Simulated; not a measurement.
Several starts with the same atoms were relaxed. BH2F. Multiplicity 1 throughout.

Calculation: frozen-core CCSD(T)/def2-TZVP, restricted as run.

```csv
,start,first stationary point,final structure,point group,ΔE (kcal/mol)
A,"pyramidal, angles summing to 284°",minimum,"same bonds, trigonal planar",C2v,0.0
B,"T-shaped, trans F/H",minimum,"same bonds, trigonal planar",C2v,0.0
C,"T-shaped, trans H/H",minimum,"same bonds, trigonal planar",C2v,0.0
D,trigonal planar,minimum,"same bonds, trigonal planar",C2v,0.0
```

ΔE is the electronic energy of the final structure above the lowest one found. Bonds are judged by distance (1.2 times the sum of covalent radii, 1.32 for bridging hydrogen, 1.5 where pieces are held stiffly; atoms across a flat four-ring of two O, N, S or halogen bridges, and doubly bridged s-block atoms, are not joined). An optimiser finds the nearest stationary point, so a lower structure may exist.
